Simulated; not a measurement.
def2 core potentials replace the inner electrons of Sn.

Cartesian coordinates (Å):
```xyz
38

C      0.3112     2.7152    -1.3744
C     -0.2318     2.2120    -0.0418
C     -1.7098     2.5367     0.1418
Sn     0.0613     0.0695     0.0928
N     -0.7641    -0.6627     1.8157
C     -0.7182     0.1039     3.0295
C     -0.7618    -2.0856     2.0295
N     -0.8799    -1.0677    -1.3084
C     -0.3586    -1.1466    -2.6450
C     -2.2897    -1.3248    -1.2032
N      2.0189    -0.4078    -0.2613
C      2.3893    -1.7965    -0.3254
C      3.0744     0.4514     0.1974
H      0.1826     3.8085    -1.4618
H      1.3814     2.4937    -1.5045
H     -0.2230     2.2578    -2.2234
H      0.3472     2.6617     0.7829
H     -2.3237     2.0711    -0.6466
H     -2.1015     2.1879     1.1094
H     -1.8811     3.6262     0.0847
H      0.1768    -0.1032     3.6569
H     -0.7249     1.1856     2.8180
H     -1.6029    -0.1035     3.6648
H     -0.7997    -2.6204     1.0674
H      0.1326    -2.4494     2.5814
H     -1.6484    -2.3999     2.6159
H      0.7184    -0.9169    -2.6534
H     -0.4836    -2.1652    -3.0651
H     -0.8572    -0.4485    -3.3536
H     -2.9094    -0.6377    -1.8211
H     -2.6231    -1.2256    -0.1584
H     -2.5355    -2.3545    -1.5335
H      3.2283    -1.9513    -1.0333
H      1.5438    -2.4053    -0.6825
H      2.7146    -2.2138     0.6528
H      2.7470     1.5034     0.2278
H      3.4519     0.1949     1.2120
H      3.9479     0.4075    -0.4840
```
Charge 0, spin multiplicity 1.

Level of theory: frozen-core CCSD(T)/def2-SVP // PBE0-D3(BJ)/def2-SVP.

The HF energy is -731.62609 Ha and the MP2 correlation energy is -1.94197 Ha.

Task: Estimate the CCSD correlation energy, the (T) correction, the total energy and the T1 diagnostic.

Result: 
- CCSD correlation energy = -2.09524 Ha
- (T) correction = -0.06654 Ha
- CCSD(T) total energy = -733.78788 Ha
- T1 diagnostic = 0.010
